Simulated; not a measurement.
System: SnSe, charge 0, singlet. SnSe (SMILES [Se]=[Sn]).
B3LYP-D3(BJ)/def2-TZVP minimum from the program:
```
Sn
Se 1 2.3464
```
Charge 0, spin multiplicity 1.

Total energies in def2-QZVPP, 10 correlated electrons, 23 frozen orbitals. UHF or UKS for unpaired electrons; spin-orbit terms are left out. Correlated methods leave the cores frozen (noble-gas shells, and filled d and f shells in the p block). Past Kr the def2 sets carry scalar-relativistic core potentials. Spin-orbit terms, left out, reach several kcal/mol for Br and I, and more for heavier atoms. The T1 diagnostic of SeSn ([Se]=[Sn], singlet) reaches 0.033 in the sets run.

```csv
method,program,energy (Eh),minus CCSDT(Q) (mEh)
HF,unnamed code,-2613.30085,275.85
MP2,unnamed code,-2613.54346,33.24
CCSD,unnamed code,-2613.55687,19.83
CCSD(T),unnamed code,-2613.57437,2.34
CCSDT(Q),unnamed code,-2613.57670,0.00
```

Rough core times of the program's runs on a shared machine: CCSD(T) under 20 s, CCSDT(Q) 20 min.
